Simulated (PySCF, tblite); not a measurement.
Isomers of C8H11N. All values are computed: GFN2-xTB (tblite) harmonic vibrations without scaling, gas phase. Against measured fundamentals such values can be off by several per cent, at times by over 20. One conformer each.

Electronic energies: PBE0/pcSseg-1 single points on the GFN2-xTB geometries (PySCF, gas phase).

```json
{"SMILES": "C=N[C@@]12C=C[C@@H](CC1)C2", "electronic energy, lowest = 0 (kJ/mol)": "173.1"}
{"SMILES": "CC(C)c1ccccn1", "electronic energy, lowest = 0 (kJ/mol)": "0.0"}
{"SMILES": "CC(C)c1ccncc1", "electronic energy, lowest = 0 (kJ/mol)": "9.1"}
{"SMILES": "CC1CC(=CCC#N)C1", "electronic energy, lowest = 0 (kJ/mol)": "176.6"}
{"SMILES": "C/C=C\\C=C\\C#CCN", "electronic energy, lowest = 0 (kJ/mol)": "291.7"}
```

Task: How do GFN2-xTB zero-point energies change the relative energies?

Result: 
| SMILES | ZPE (kJ/mol) | of it from modes above 1550 cm⁻¹ | electronic (kJ/mol) | with ZPE, lowest = 0 (kJ/mol) | lowest mode (cm⁻¹) | rings |
| --- | --- | --- | --- | --- | --- | --- |
| CC(C)c1ccccn1 | 443.9 | 219.0 | 0.0 | 0.0 | 24 | 1 |
| CC(C)c1ccncc1 | 444.4 | 218.7 | 9.1 | 9.6 | 39 | 1 |
| C=N[C@@]12C=C[C@@H](CC1)C2 | 446.4 | 219.1 | 173.1 | 175.6 | 83 | 2 |
| CC1CC(=CCC#N)C1 | 440.1 | 222.4 | 176.6 | 172.9 | 18 | 1 |
| C/C=C\C=C\C#CCN | 432.1 | 245.9 | 291.7 | 280.0 | 19i | 0 |

The zero-point energies span 14.3 kJ/mol, from `C/C=C\C=C\C#CCN` to `C=N[C@@]12C=C[C@@H](CC1)C2`. Slightly imaginary modes are left out of the zero-point energy: `C/C=C\C=C\C#CCN` 19.1i cm⁻¹. The lowest isomer stays, but the order above it changes.

Task: And how do the electronic energies of GFN2-xTB itself compare?

Result: `CC(C)c1ccccn1` 0.0; `CC(C)c1ccncc1` 2.1; `C=N[C@@]12C=C[C@@H](CC1)C2` 108.4; `CC1CC(=CCC#N)C1` 166.4; `C/C=C\C=C\C#CCN` 311.9 kJ/mol, lowest = 0. Against the energies above, taken from the same isomer `CC(C)c1ccccn1`, the largest difference is 64.7 kJ/mol.

Wall time of the runs with 20 atoms in the input, where recorded: PBE0/pcSseg-1 NMR shielding in PySCF (5 runs), 38 to 62 s each. They ran on one thread of Arm Neoverse N1 or Arm Neoverse V1 (where recorded). Each time covers all that its run computed. Some hosts were shared, so the times are rough.
